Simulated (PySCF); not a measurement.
Intended: C6H5O (SMILES [O]c1ccccc1), doublet, at a GFN2-xTB geometry, PySCF with TPSS/STO-3G.

Input for PySCF:
```python
from pyscf import gto, scf, dft

mol = gto.M(
    atom='''
O 
C  1 1.236862
C  2 1.452551 1 122.070812
C  3 1.366046 2 121.304743 1 -180.000000
C  4 1.397962 3 120.606093 2 0.000000
C  5 1.397962 4 120.319952 3 -0.000000
C  6 1.366046 5 120.606093 4 0.000000
H  3 1.079626 4 121.675934 5 180.000000
H  4 1.080875 3 120.155872 8 -0.000000
H  5 1.079578 4 119.840025 9 -0.000000
H  6 1.080875 7 120.155872 2 180.000000
H  7 1.079626 6 121.675935 11 0.000000
''',
    basis='sto-3g',
    charge=0,
    spin=1,
    verbose=4,
)

mf = dft.UKS(mol)
mf.xc = 'tpss'
mf.kernel
print('E =', mf.e_tot)
```

The log (banner, timings and long lists left out):

```
PySCF version 2.14.0

[INPUT] verbose = 4
[INPUT] num. atoms = 12
[INPUT] num. electrons = 49
[INPUT] charge = 0
[INPUT] spin (= nelec alpha-beta = 2S) = 1
[INPUT] symmetry False subgroup None
[INPUT] Mole.unit = angstrom
[INPUT] Symbol           X                Y                Z      unit          X                Y                Z       unit  Magmom
[INPUT]  1 O      0.000000000000   0.000000000000   0.000000000000 AA    0.000000000000   0.000000000000   0.000000000000 Bohr   0.0
[INPUT]  2 C      1.236862000000   0.000000000000   0.000000000000 AA    2.337330433882   0.000000000000   0.000000000000 Bohr   0.0
[INPUT]  3 C      2.008118594608   0.000000000000   1.230880852428 AA    3.794794169455   0.000000000000   2.326027703061 Bohr   0.0
[INPUT]  4 C      3.374042493566   0.000000000000   1.212616779182 AA    6.376016245484   0.000000000000   2.291513606707 Bohr   0.0
[INPUT]  5 C      4.069640450387   0.000000000000  -0.000000735086 AA    7.690505876683   0.000000000000  -0.000001389111 Bohr   0.0
[INPUT]  6 C      3.374042493566   0.000000000000  -1.212618249354 AA    6.376016245484   0.000000000000  -2.291516384929 Bohr   0.0
[INPUT]  7 C      2.008118594608   0.000000000000  -1.230882322600 AA    3.794794169455   0.000000000000  -2.326030481283 Bohr   0.0
[INPUT]  8 H      1.453526612371  -0.000000000000   2.157174560231 AA    2.746767212149  -0.000000000000   4.076469121716 Bohr   0.0
[INPUT]  9 H      3.929471518051   0.000000000000   2.139865054664 AA    7.425624983395   0.000000000000   4.043758896843 Bohr   0.0
[INPUT] 10 H      5.149218450387   0.000000000000  -0.000000753928 AA    9.730612626789   0.000000000000  -0.000001424718 Bohr   0.0
[INPUT] 11 H      3.929471518051   0.000000000000  -2.139866524836 AA    7.425624983395   0.000000000000  -4.043761675065 Bohr   0.0
[INPUT] 12 H      1.453526596205   0.000000000000  -2.157176020723 AA    2.746767181598   0.000000000000  -4.076471881646 Bohr   0.0

nuclear repulsion = 261.629536411505
number of shells = 26
number of NR pGTOs = 120
number of NR cGTOs = 40
basis = sto-3g
ecp = {}
E = 0
```

Why isn't this the intended calculation, and what should change?

mf.kernel was named but not called. No SCF is run; the script ends without an error and prints an energy of 0. Mend: mf.kernel().
```diff
 mf.xc = 'tpss'
-mf.kernel
-print('E =', mf.e_tot)
+mf.kernel()
```
The mended run converges to -303.04252 Eh.
